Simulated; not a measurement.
Consider the substitution at a C–F bond: `F[CH2][Zn][F]` + H₂Se → `[F][Zn][CH2][SeH]` + H–F.

Calculated with an electronic-structure code (gas phase, PBE0-D4/def2-TZVP geometries, no zero-point term in ΔE). CBS: MP2 limit from def2 TZ/QZ plus the TZ coupled-cluster correction, frozen cores. This one scheme is used for every species. Functionals use def2-TZVPP. For Se outer-core shells are correlated without core-valence functions, which leaves a few kJ/mol of doubt a bond. Scalar relativity is left out up to krypton. Each species was taken in one conformer, which may not be the lowest.

```json
{"level": "r2SCAN0-D4", "ΔE (eV)": "-0.65"}
{"level": "CAM-B3LYP-D4", "ΔE (eV)": "-0.52"}
{"level": "ωB97X-V", "ΔE (eV)": "-0.58"}
{"level": "SCS-MP2/def2-TZVPP", "ΔE (eV)": "-0.78"}
```

Question: What does CCSD(T)/CBS give? (Best estimate.)

Answer: the program gave: -0.78 eV. The listed levels differ from it by 0.13, 0.26, 0.20, 0.00 eV.

Question: What do rigid-rotor, harmonic-oscillator terms from PBE0-D4/def2-TZVP frequencies (298.15 K, 1 bar) make of the CCSD(T)/CBS value? (Best estimate.)

Answer: Computed: ΔZPE = +0.04 eV, ΔH = -0.72 eV, ΔS = -11 J/(mol·K), ΔG = -0.69 eV.

Largest T1 diagnostic among the species: 0.016.

At CCSD(T), def2-SVP lies +0.25 eV from the extrapolated value and def2-TZVPP +0.03 eV. From PBE to PBE0 (25 % exact exchange), in def2-TZVPP and without D4, ΔE moves by −0.07 eV.

CCSD(T)/CBS has its own doubt, a few kJ/mol and more with outer-core shells, so smaller differences from it don't rank the levels.

Wall-clock times of runs on species here (2 to 7 atoms): CCSD(T)/def2-SVP single point (2 runs), 0.15 to 0.51 s each on 2 threads; PBE0-D4/def2-TZVP vibrational analysis (4 runs), 1.2 s to 2.5 min each on 2 to 4 threads. They ran on AMD EPYC 7R13 or Arm Neoverse V1 (where recorded). Some hosts were shared with other jobs. The program was a development build.
